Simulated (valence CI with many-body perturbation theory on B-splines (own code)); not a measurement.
Ts III: what the settings do

Computed by configuration interaction combined with many-body perturbation theory (CI+MBPT): five valence electrons over a frozen Dirac-Fock core [Rn] 5f14 6d10, radial functions for each j: 6 s, 6 p, 5 d, 3 f, 1 g, with the one-electron correlation potential Σ1 (screened to all orders), the two-electron term Σ2, the three-electron term Σ3, Breit, model QED; selected single and double excitations, second order for the rest, scaled by the run's own slope (own B-spline code, finite nucleus).

No measured spectrum was set against this ion. As an estimate, levels hold to about 250 cm⁻¹ or 0.2 % of their energy and the worst to 1 %, as in measured heavy ions of charge 2 to 7. The list stops below the first excitations out of the core. The start configuration was taken from a lighter ion of the sequence.

The reference run has the lowest level (7s^2 7p1/2^2 7p3/2) J=3/2 and an ionisation energy of 22.5217 eV. Its largest variational space holds 9999 state functions.

Levels are named by their leading jj configuration (3d3/2^4 stands for four electrons in 3d with j = 3/2), which in mixed levels can hold well under half, so a name can repeat and another be missing.

Changed runs:
A. scale of Σ1 1 → 0; scale of Σ2 1 → 0; three-electron term on → off
B. logarithmic knot step 0.27 → 0.33
C. cutoff of virtual states (hartree) 27378 → 180; Davidson tolerance 2e-05 → 0.001
D. correlating orbitals by l 3 3 3 2 1 → 0 0 0 0 0 (bad on purpose)

Excitation energies of the reference run in cm⁻¹, and shifts in cm⁻¹:

```csv
Level,Reference,A,B,C,D
(7s^2 7p1/2^2 8s) J=1/2,61233,-2785,-4.3,+8.1,-660
(7s^2 7p1/2 7p3/2^2) J=3/2,72098,-8005,-23,-123,-90
(7s^2 7p1/2 7p3/2^2) J=5/2,77106,-7735,-22,-121,+791
(7s^2 7p1/2^2 7d3/2) J=3/2,79002,-5142,-13,-18,-662
(7s^2 7p1/2^2 8p1/2) J=1/2,83341,,-11,-22,-654
(7s^2 7p1/2^2 7d5/2) J=5/2,84425,-4910,-13,-18,-543
(7s^2 7p1/2 7p3/2^2) J=1/2,85322,,-20,-99,+1360
(7s^2 7p1/2^2 8p3/2) J=3/2,99853,-3642,-10,-16,-742
(6f5/2 7s^2 7p1/2^2) J=5/2,109401,-2428,-14,-18,-471
(6f7/2 7s^2 7p1/2^2) J=7/2,111019,-2955,-14,-18,-268
(7s^2 7p1/2^2 9s) J=1/2,114038,-1032,-26,-12,
Ionisation energy (eV),22.5217,-0.5730,-0.0018,-0.0029,-0.1633
```

A blank means that the level has no clear partner in that run.

Timing: 5 timed runs behind this needed 93 s to 2.2 min of wall time each (median 1.8 min), on one thread of Arm Neoverse V1. The hosts were shared, so the times are rough.
